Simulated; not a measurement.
Mt, 109 electrons, occupied as [Rn] 5f14 6d7 7s1 7p1 (a chosen configuration; the ground configuration is not known). Calculated with a radial shooting solver on a logarithmic mesh with Libxc functionals: scalar-relativistic Kohn-Sham, SCAN, spin-polarised, spherical densities, finite nucleus; open shells are filled with parallel spins first (spin-orbit coupling, left out, can overturn this in heavy ions); meta-GGA in the generalised Kohn-Sham scheme; Fermi nuclear charge, rms radius 6.02 fm (estimated from 0.836 A^(1/3) + 0.57 fm).

X-ray form factor f0, the Fourier transform of the density (f0(0) = 109):

sin(theta)/lambda (1/angstrom)  f0 (electrons)
0.05                                   107.421
0.1                                    103.519
0.15                                    98.599
0.2                                     93.412
0.25                                    88.299
0.3                                     83.413
0.4                                     74.546
0.5                                     66.951
0.6                                     60.520
0.8                                     50.461
1                                       43.142
1.25                                    36.520
1.5                                     31.521
2                                       23.708

Cost: the calculation behind this needed 0.49 s (wall time) on one thread of Arm Neoverse N1. The host was shared with other jobs.
